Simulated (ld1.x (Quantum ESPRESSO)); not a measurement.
# Reading a pseudo-wave (Ac (Z = 89))

Columns: radius, all-electron u(r) and pseudo u(r) of the 6d shell (level -2.22 eV) of actinium in the configuration [Rn] 6d1 7s2 7p0; revPBE, scalar-relativistic, TM scheme, ld1.x (Quantum ESPRESSO) 7.5.

```json
{"r (bohr)": "0.217", "all-electron": "-0.1076", "pseudo": "-0.0017"}
{"r (bohr)": "0.435", "all-electron": "-0.0066", "pseudo": "-0.0131"}
{"r (bohr)": "0.652", "all-electron": "0.2305", "pseudo": "-0.0416"}
{"r (bohr)": "0.870", "all-electron": "0.2214", "pseudo": "-0.0911"}
{"r (bohr)": "1.088", "all-electron": "0.0694", "pseudo": "-0.1605"}
{"r (bohr)": "1.305", "all-electron": "-0.1120", "pseudo": "-0.2433"}
{"r (bohr)": "1.522", "all-electron": "-0.2720", "pseudo": "-0.3307"}
{"r (bohr)": "1.740", "all-electron": "-0.3953", "pseudo": "-0.4131"}
{"r (bohr)": "1.957", "all-electron": "-0.4801", "pseudo": "-0.4810"}
{"r (bohr)": "2.175", "all-electron": "-0.5328", "pseudo": "-0.5298"}
{"r (bohr)": "2.392", "all-electron": "-0.5601", "pseudo": "-0.5580"}
{"r (bohr)": "2.610", "all-electron": "-0.5692", "pseudo": "-0.5685"}
{"r (bohr)": "2.827", "all-electron": "-0.5655", "pseudo": "-0.5654"}
{"r (bohr)": "3.045", "all-electron": "-0.5532", "pseudo": "-0.5532"}
{"r (bohr)": "3.262", "all-electron": "-0.5356", "pseudo": "-0.5356"}
{"r (bohr)": "3.480", "all-electron": "-0.5144", "pseudo": "-0.5144"}
{"r (bohr)": "3.697", "all-electron": "-0.4912", "pseudo": "-0.4912"}
{"r (bohr)": "3.915", "all-electron": "-0.4666", "pseudo": "-0.4666"}
{"r (bohr)": "4.132", "all-electron": "-0.4413", "pseudo": "-0.4413"}
{"r (bohr)": "4.350", "all-electron": "-0.4156", "pseudo": "-0.4156"}
{"r (bohr)": "4.567", "all-electron": "-0.3900", "pseudo": "-0.3900"}
{"r (bohr)": "4.785", "all-electron": "-0.3646", "pseudo": "-0.3646"}
{"r (bohr)": "5.002", "all-electron": "-0.3399", "pseudo": "-0.3399"}
{"r (bohr)": "5.220", "all-electron": "-0.3158", "pseudo": "-0.3158"}
{"r (bohr)": "5.437", "all-electron": "-0.2929", "pseudo": "-0.2929"}
{"r (bohr)": "5.655", "all-electron": "-0.2709", "pseudo": "-0.2709"}
```

How many radial nodes do the two functions have?

The all-electron 6d function has n − l − 1 = 3 (the table is too coarse to show those close to the nucleus); the pseudo-wave has 0, since the states of the same l below it are removed with the core.

At about which radius was the pseudo-wave matched?

3.20 bohr. The columns agree to 0.0005 from 2.83 bohr on; several derivatives are matched, so the curves merge somewhat inside the radius.

Is the pseudo-wave norm-conserving?

Yes: the TM scheme keeps the norm inside the radius equal to the all-electron one, which fixes the energy derivative of the logarithmic derivative at the level.

The calculation behind this took 1.8 s on one thread (processor not recorded).
